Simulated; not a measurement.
Reactions of AlClH3N, SMILES `[NH2][AlH][Cl]`.

Program: an electronic-structure code. Geometries: PBE0-D4/def2-TZVP. ΔE: electronic, gas phase. CBS: MP2 limit from def2 TZ/QZ plus the TZ coupled-cluster correction, frozen cores. This one scheme is used for every species. Functionals use def2-TZVPP. For As, Br outer-core shells are correlated without core-valence functions, which leaves a few kJ/mol of doubt a bond. Scalar relativity is left out up to krypton. Each species was taken in one conformer, which may not be the lowest.

```csv
reaction,CCSD(T)/CBS(def2) (kcal/mol)
`[NH2][AlH][Cl]` + `CC(C)(C)C` → `CC(C)(C)[CH2][AlH][Cl]` + NH₃,25.6
`[NH2][AlH][Cl]` + `[AsH2][SiH]1CO1` → `[Cl][AlH][SiH]1CO1` + `N[AsH2]`,41.1
`[NH2][AlH][Cl]` + `BS` → `B[S][AlH][NH2]` + HCl,16.0
`[NH2][AlH][Cl]` + HBr → `[NH2][AlH][Br]` + HCl,?
```

Fill in the missing values. (Estimate.)

The program gave: `[NH2][AlH][Cl]` + HBr → `[NH2][AlH][Br]` + HCl: -0.2 kcal/mol.

Largest T1 diagnostic: 0.015, for `BS`.

Wall times of runs on species here: PBE0-D4/def2-TZVP vibrational analysis (9 runs), 1.5 s to 2.6 min each. They ran on 2 to 4 threads of various AMD EPYC, Arm Neoverse and Intel Xeon processors (where recorded). Some shared hosts; development build.
